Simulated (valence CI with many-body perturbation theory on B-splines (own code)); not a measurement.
Energy levels of Rf54+

Calculated by valence CI with perturbative core correlation (CI+MBPT): four valence electrons over a frozen Dirac-Fock core [Kr] 4d10, a basis of 8 s, 8 p, 9 d, 9 f, 6 g, 3 h, 2 i functions for each j, with the one-electron correlation potential Σ1 (screened to all orders), the two-electron term Σ2, the three-electron term Σ3, Breit, model QED; selected single and double excitations, second order for the rest, scaled by the run's own slope (own B-spline code, finite nucleus).

The last digits are not significant, and no measured levels were compared; by estimate large intervals hold to a few tenths of a per cent, small ones and those within an open d or f shell to about a per cent. Core correlation moves these levels by up to 14000 cm⁻¹, and in measured spectra 5 to 20 % of such shifts remained as error; rates that hang on mixing are uncertain with them. Only levels of the ground parity were solved; by the run's estimate the other parity begins above the list, which can be wrong where configurations are misplaced. The start configuration was taken from a lighter ion of the sequence.

Levels 46 to 64 of 64, with energies above the lowest level, (4f5/2^4) J=4. "Leading %" is the weight of the configuration and term that name the level; weights of strongly mixed levels are sums over their largest components and can fall short. In the jj column 3d3/2^4 stands for four electrons in 3d with j = 3/2. Lifetimes count E1, E2, E3, M1 and M2 decay at the calculated energies, and are blank where another channel may lead or the interval is too uncertain; long ones can be off by a factor of two.

| No. | Configuration | Term | J | E (eV) | Leading % | g | Lifetime | Leading jj |
| --- | --- | --- | --- | --- | --- | --- | --- | --- |
| 46 | 4f4 | 3H | 5 | 72.172 | 35 | 1.100 |  | 4f5/2^2 4f7/2^2 (89 %) |
| 47 | 4f4 | 5D | 2 | 72.220 | 49 | 1.230 | 3.00 μs | 4f5/2^2 4f7/2^2 (94 %) |
| 48 | 4f4 | 3G | 4 | 72.686 | 52 | 0.994 | 6.78 μs | 4f5/2^2 4f7/2^2 (96 %) |
| 49 | 4f4 | 3G | 3 | 72.956 | 43 | 0.969 | 5.83 μs | 4f5/2^2 4f7/2^2 (91 %) |
| 50 | 4f4 | 5D | 3 | 73.174 | 36 | 1.164 | 7.13 μs | 4f5/2^2 4f7/2^2 (94 %) |
| 51 | 4f4 | 1L | 8 | 73.875 | 53 | 1.044 | 23.3 μs | 4f5/2^2 4f7/2^2 (99 %) |
| 52 | 4f4 | 5D | 0 | 74.880 | 57 |  | 1.79 μs | 4f5/2^2 4f7/2^2 (96 %) |
| 53 | 4f4 | 3K | 7 | 75.353 | 56 | 1.060 |  | 4f5/2^2 4f7/2^2 (99 %) |
| 54 | 4f4 | 3H | 5 | 78.379 | 43 | 1.016 |  | 4f5/2^2 4f7/2^2 (91 %) |
| 55 | 4f4 | 3G | 3 | 78.802 | 34 | 1.026 |  | 4f5/2^2 4f7/2^2 (93 %) |
| 56 | 4f4 | 1I | 6 | 78.949 | 46 | 1.028 | 24.0 μs | 4f5/2^2 4f7/2^2 (95 %) |
| 57 | 4f4 | 3G | 4 | 79.889 | 32 | 1.039 | 7.41 μs | 4f5/2^2 4f7/2^2 (93 %) |
| 58 | 4f4 | 3P | 2 | 80.504 | 35 | 1.118 |  | 4f5/2^2 4f7/2^2 (91 %) |
| 59 | 4f4 | 3P | 1 | 82.014 | 48 | 1.109 |  | 4f5/2^2 4f7/2^2 (92 %) |
| 60 | 4f4 | 3K | 7 | 83.462 | 47 | 1.062 | 1.53 μs | 4f5/2 4f7/2^3 (96 %) |
| 61 | 4f4 | 5I | 8 | 85.542 | 46 | 1.089 | 2.16 μs | 4f5/2 4f7/2^3 (94 %) |
| 62 | 4f4 | 3H | 4 | 85.595 | 35 | 0.992 | 3.17 μs | 4f5/2^2 4f7/2^2 (76 %) |
| 63 | 4f4 | 3F | 2 | 87.312 | 48 | 1.039 | 2.40 μs | 4f5/2^2 4f7/2^2 (73 %) |
| 64 | 4f4 | 3H | 6 | 88.691 | 59 | 1.143 |  | 4f5/2^2 4f7/2^2 (63 %) |

Where two levels of one J and parity lie close, their mixing, g and order are uncertain.

The calculation behind this took 4.5 min of wall time on one thread of Intel Xeon at 2.3 GHz. The host was shared with other jobs, which can slow a run.
